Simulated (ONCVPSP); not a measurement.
**U ONCV: all-electron and pseudo phase curves**

```
Element                 : U
Generator               : ONCVPSP 4.0.1
Type                    : optimised norm-conserving Vanderbilt (ONCV)
Functional              : LDA (Perdew-Zunger)
Relativity              : fully relativistic
Frozen core             : [Xe] 4f14 5d10
Valence charge          : 14
Reference configuration : 5f3 6s2 6p6 6d1 7s1 (charge +1)
Partial waves           : 6s+7s: rc 2.60 bohr, ncon 4, nbas 8, qcut 5.6 1/bohr, 2 projectors; 6p: rc 2.55 bohr, ncon 4, nbas 9, qcut 5.8 1/bohr, 2 projectors, debl 2.2 Ha; 6d: rc 2.65 bohr, ncon 3, nbas 7, qcut 3.3 1/bohr, 1 projector; 5f: rc 1.50 bohr, ncon 5, nbas 10, qcut 13.6 1/bohr, 2 projectors, debl 1.3 Ha
Local potential         : polynomial inside 1.05 bohr (lpopt 5, dvloc0 3 Ha)
Core correction         : none
```

Open shells are filled in proportion to 2j + 1.

The phase is arctan(r·R′/R) of the radial function R(r), unwrapped; energies in Ha, scanned from -3 to 5 Ha. A pole is an energy at which the radial function vanishes at the test radius. The pseudo phase is shifted by a multiple of π to meet the all-electron one at the reference energy, and phase errors are pseudo minus all-electron; the curves can meet again beyond the range given. Levels narrower than the energy grid can be missing from the lists of poles.

Task: For each channel, where are the poles, and over which energies does the pseudopotential scatter like the atom?

Result:

| channel | radius (bohr) | reference energy (Ha) | poles, all-electron | poles, pseudo | unbroken range about the reference energy with phases within 0.05 rad | phase error 1 Ha above the reference energy (rad) |
| --- | --- | --- | --- | --- | --- | --- |
| s | 2.64 | -0.35 | -1.89, 2.00 | -1.89, 1.95, 4.95 | below 3.0 | -0.001 |
| p3/2 | 2.58 | -1.00 | -0.61, 3.66 | -0.61, 3.62 | the whole range | -0.000 |
| p1/2 | 2.58 | -1.33 | -1.11, 2.94 | -1.10, 2.93 | below -1.1 | +0.001 |
| d5/2 | 2.69 | -0.29 | 0.58, 4.65 | -1.05, 0.59, 4.31 | -0.9 to 1.9 | +0.003 |
| d3/2 | 2.69 | -0.31 | 0.48, 4.48 | -0.78, 0.50, 4.33 | -0.6 to 1.6 | +0.008 |
| f7/2 | 1.52 | -0.33 | 1.12 | 1.12 | below 4.7 | +0.000 |
| f5/2 | 1.52 | -0.37 | 1.03 | 1.03 | below 4.7 | -0.000 |

Note: ghosts flagged at negative energy: s at -267.5 eV, p3/2 at -83.1 eV, d5/2 at -28.9 eV, d3/2 at -21.3 eV, p1/2 at -30.5 eV; no localised positive-energy state flagged. A true bound ghost makes a file unfit for plane-wave use.

Phases in the d5/2 channel:

```csv
E (Ha),all-electron,pseudo
-2.98,1.371,4.511
-2.54,1.345,4.485
-2.10,1.307,4.446
-1.66,1.244,4.380
-1.22,1.115,4.226
-0.78,0.693,0.717
-0.34,-0.812,-0.812
0.10,-1.386,-1.385
0.54,-1.560,-1.557
0.98,-1.672,-1.669
1.42,-1.810,-1.809
1.86,-2.167,-2.200
2.30,-3.733,-3.885
2.74,-4.388,-4.435
3.18,-4.547,-4.575
3.62,-4.620,-4.644
4.06,-4.667,-4.690
4.50,-4.702,-4.729
4.94,-4.733,-4.770
```

The phases are scanned on a grid, which can step over a narrow ghost, so a range of agreement may be shorter than given.

Run time: the ONCVPSP run behind this took 7.5 s on one thread (processor not recorded).
